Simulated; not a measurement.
Family: 14-atom H-ended SiGe nanodots. All species are isolated molecules in the gas phase. Each species was relaxed from one start; no search for lower structures was made at this level. Quantity: redistribution energy (mixed species minus the weighted end members). Level 1: PBE-D3(BJ)/def2-SVP. Level 2: PBE0-D3(BJ)/def2-SVP // PBE-D3(BJ)/def2-SVP.

```tsv
case	level 1 (kcal/mol)	level 2 (kcal/mol)
12 Ge: Si2Ge12H20 nanodot, form with Ge on one chosen set of sites	-1.8	-2.0
2 Ge: Si12Ge2H20 nanodot, form with Ge on one chosen set of sites	-0.9	-1.1
4 Ge: Si10Ge4H20 nanodot, form with Ge on one chosen set of sites	-0.4	-0.9
6 Ge: Si8Ge6H20 nanodot, form with Ge on one chosen set of sites	0.1	-0.4
8 Ge: Si6Ge8H20 nanodot, form with Ge on one chosen set of sites	0.2	-0.4
10 Ge: Si4Ge10H20 nanodot, form with Ge on one chosen set of sites	0.4	withheld
```

Fit level 2 = a + b·x to the 5 complete rows by least squares, with x = level 1 in kcal/mol. Give a, b and the rms residual, and predict the withheld value.

Means of the 5 rows: x̄ = -0.56, ȳ = -0.96 kcal/mol. Σ(x − x̄)² = 2.692 and Σ(x − x̄)(y − ȳ) = 2.142, so b = 0.796 and a = ȳ − b·x̄ = -0.51 kcal/mol. The rms residual is 0.07 kcal/mol. At x = 0.4 the line gives -0.2 kcal/mol, outside the range of the fitted rows. The run for 10 Ge: Si4Ge10H20 nanodot, form with Ge on one chosen set of sites gave -0.1 kcal/mol, so the line is off by 0.1 kcal/mol, within twice the rms residual.

Codes: unnamed code.
